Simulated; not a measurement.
Reaction (redistribution): `CN([SiH2]Cl)[SiH2]Cl` + `F[BH][AlH2]` → `CN([SiH2]F)[SiH2]Cl` + `[AlH2][BH]Cl`

Program: an electronic-structure code. Geometries: PBE0-D4/def2-TZVP. ΔE: electronic, gas phase. CBS: MP2 limit from def2 TZ/QZ plus the TZ coupled-cluster correction, frozen cores. Functionals use def2-TZVPP. One conformer a species, not always the lowest.

`CN([SiH2]Cl)[SiH2]Cl`:

Z-matrix (Å, degrees):
```
C
N 1 1.467
H 1 1.093 2 110.5
H 1 1.094 2 111.7 3 -120.2
H 1 1.093 2 110.7 3 118.6
Si 2 1.713 1 118.1 3 23.8
Si 2 1.716 1 117.6 3 -160.8
Cl 6 2.063 2 112.0 1 72.3
H 6 1.477 2 108.9 1 -168.8
H 6 1.480 2 109.6 1 -44.4
Cl 7 2.060 2 110.6 1 68.6
H 7 1.477 2 108.6 1 -172.3
H 7 1.480 2 111.0 1 -47.9
```

`F[BH][AlH2]`:

Z-matrix (Å, degrees):
```
B
Al 1 2.161
F 1 1.329 2 120.8
H 1 1.210 2 125.0 3 -180.0
H 2 1.592 1 120.9 3 91.2
H 2 1.592 1 120.9 3 -91.3
```

`CN([SiH2]F)[SiH2]Cl`:

Z-matrix (Å, degrees):
```
C
N 1 1.468
H 1 1.094 2 111.6
H 1 1.093 2 110.9 3 -121.1
H 1 1.093 2 110.5 3 120.0
Si 2 1.711 1 118.9 3 -106.4
Si 2 1.717 1 117.2 3 71.8
F 6 1.601 2 111.9 1 77.7
H 6 1.477 2 108.8 1 -163.8
H 6 1.480 2 109.3 1 -38.7
Cl 7 2.061 2 110.8 1 68.1
H 7 1.477 2 108.7 1 -172.7
H 7 1.481 2 110.7 1 -48.5
```

`[AlH2][BH]Cl`:

```xyz
6

Al    0.538   -0.549    0.730
B    -0.377    0.707   -0.724
Cl   -1.901    0.170   -1.410
H     0.197   -0.382    2.275
H     1.539   -1.703    0.286
H     0.003    1.756   -1.158
```

```
             level  ΔE (kJ/mol)
            PBE-D4         -3.4
           PBE0-D4         -3.8
           ωB97X-V         -5.0
               PBE         -5.3
            r2SCAN         -8.8
     HF/def2-TZVPP         -6.4
    MP2/def2-QZVPP        -10.8
SCS-MP2/def2-QZVPP        -10.5
```

**Question.** What does CCSD(T)/CBS give? (Estimate.)

**Answer.** Computed: -10.6 kJ/mol. The listed levels differ from it by 7.2, 6.8, 5.6, 5.3, 1.8, 4.2, -0.2, 0.1 kJ/mol.

Largest T1 diagnostic among the species: 0.014.

In def2-TZVPP, CCSD(T) changes the Hartree–Fock value by −3.4 kJ/mol (the triples alone add −0.3 kJ/mol) and MP2 changes it by −3.6 kJ/mol.

CCSD(T)/CBS has its own doubt, a few kJ/mol and more with outer-core shells, so smaller differences from it don't rank the levels.

Wall-clock times of runs on species here (6 to 13 atoms): PBE-D4/def2-TZVPP single point (4 runs), 1.4 to 6 s each on 2 threads, plus one NVIDIA H100 GPU for 2 of the runs; wB97X-V/def2-TZVPP single point (4 runs), 3.9 to 10 s each on 2 threads, plus one NVIDIA H100 GPU for 2 of the runs; CCSD(T)/def2-TZVPP single point (4 runs), 3.9 to 15 s each on 2 threads, plus one NVIDIA H100 GPU for 2 of the runs; PBE0-D4/def2-TZVP vibrational analysis (2 runs), 33 to 46 s each on 2 threads. They ran on AMD EPYC 7R13 or Arm Neoverse V1. The hosts and some GPUs were shared with other jobs. The program was a development build.
